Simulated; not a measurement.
Valence configurations of the nobelium ion No3+ (all share [Rn]). All-electron calculation, scalar-relativistic Kohn-Sham, PBEsol, spin-polarised, spherical densities, point nucleus; open shells are filled with parallel spins first (spin-orbit coupling, left out, can overturn this in heavy ions). Program: a radial shooting solver on a logarithmic mesh with Libxc functionals. Energies are relative to 5f13; eigenvalues in eV for spin up.

valence,E (eV),moment (Bohr magnetons),e(5f),e(6d),e(7p),e(7s)
5f13,0.000,1,-37.003,-,-,-
5f12 7s1,13.306,3,-44.534,-,-,-27.901
5f12 7p1,21.743,3,-46.236,-,-20.441,-
5f11.5 7s0.5 7p1,30.407,4,-50.096,-,-21.230,-30.028
5f11 7s2,32.169,3,-52.385,-,-,-29.537
5f11 7p2,49.410,5,-55.659,-,-22.785,-
5f10.5 6d1 7s0.5 7p1,50.187,6,-55.864,-32.157,-21.853,-31.232
5f10.5 7s1.5 7p1,52.200,5,-58.073,-,-22.467,-31.997
5f10 7s2 7p1,65.433,5,-62.177,-,-22.915,-32.765
5f10 7s1 7p2,73.598,7,-63.697,-,-24.074,-34.140

NIST lists [Rn] 5f13 as the ground configuration; this level of theory agrees among the configurations tried. The energies are those of spherical high-spin densities, not of single terms.

Cost: 10 timed runs behind this took 0.4 to 0.45 s of wall time each (median 0.42 s), on one thread (processor not recorded).
